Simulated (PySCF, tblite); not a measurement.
Isomers of C7H13FSi. Method: GFN2-xTB as coded in tblite; computed harmonic values from a numerical Hessian at the method's own geometry, unscaled. The method is semi-empirical: single wavenumbers can be off by several per cent or more. Modes of hydrogen on silicon can be 10 to 20 % off. One conformer each.

Electronic energies: PBE0/pcSseg-1 single points on the GFN2-xTB geometries (PySCF, gas phase).

```json
{"SMILES": "C=C(C)[C@@H]1C[SiH2][C@@H]1CF", "electronic energy, lowest = 0 (kJ/mol)": "194.8"}
{"SMILES": "F[C@@H]1CCC=C[C@@H]1C[SiH3]", "electronic energy, lowest = 0 (kJ/mol)": "99.1"}
{"SMILES": "CC#C[Si@@H](F)[C@H](C)CC", "electronic energy, lowest = 0 (kJ/mol)": "0.0"}
{"SMILES": "C=C[Si@@H]1CC[C@@H]1[C@@H](C)F", "electronic energy, lowest = 0 (kJ/mol)": "144.2"}
```

Question: How do GFN2-xTB zero-point energies change the relative energies?

Answer: 
| SMILES | ZPE (kJ/mol) | of it from modes above 1550 cm⁻¹ | electronic (kJ/mol) | with ZPE, lowest = 0 (kJ/mol) | lowest mode (cm⁻¹) | rings |
| --- | --- | --- | --- | --- | --- | --- |
| CC#C[Si@@H](F)[C@H](C)CC | 469.3 | 243.1 | 0.0 | 0.0 | 29 | 0 |
| F[C@@H]1CCC=C[C@@H]1C[SiH3] | 465.3 | 229.0 | 99.1 | 95.1 | 46 | 1 |
| C=C[Si@@H]1CC[C@@H]1[C@@H](C)F | 470.5 | 239.8 | 144.2 | 145.5 | 14i | 1 |
| C=C(C)[C@@H]1C[SiH2][C@@H]1CF | 466.5 | 235.6 | 194.8 | 192.0 | 40 | 1 |

The zero-point energies span 5.2 kJ/mol, from `F[C@@H]1CCC=C[C@@H]1C[SiH3]` to `C=C[Si@@H]1CC[C@@H]1[C@@H](C)F`. Slightly imaginary modes are left out of the zero-point energy: `C=C[Si@@H]1CC[C@@H]1[C@@H](C)F` 13.9i cm⁻¹. The order is unchanged.

Question: And how do the electronic energies of GFN2-xTB itself compare?

Answer: `CC#C[Si@@H](F)[C@H](C)CC` 0.0; `F[C@@H]1CCC=C[C@@H]1C[SiH3]` 23.3; `C=C[Si@@H]1CC[C@@H]1[C@@H](C)F` 166.6; `C=C(C)[C@@H]1C[SiH2][C@@H]1CF` 132.6 kJ/mol, lowest = 0. Against the energies above, taken from the same isomer `CC#C[Si@@H](F)[C@H](C)CC`, the largest difference is 75.8 kJ/mol.

Question: What do entropy and thermal enthalpy add at 298.15 K and 1 bar (rigid rotor, harmonic oscillator, one conformer each)?

Answer: 
```csv
SMILES,point group,symmetry number,S (J/(mol K)),H − H(0) (kJ/mol),ZPE + H − H(0) − TS (kJ/mol)
CC#C[Si@@H](F)[C@H](C)CC,C1,1,488.2,37.11,360.8
F[C@@H]1CCC=C[C@@H]1C[SiH3],C1,1,414.7,29.33,371.0
C=C(C)[C@@H]1C[SiH2][C@@H]1CF,C1,1,430.5,31.30,369.4
```

Not tabulated: `C=C[Si@@H]1CC[C@@H]1[C@@H](C)F` (lowest mode only 14i cm⁻¹).

Wall time of the runs with 22 atoms in the input: PBE0/pcSseg-1 NMR shielding in PySCF (4 runs), 94 s to 2.1 min each. They ran on one thread of Arm Neoverse N1 or Intel Xeon at 2.5 GHz. Each time covers all that its run computed. The hosts were shared, so the times are rough.
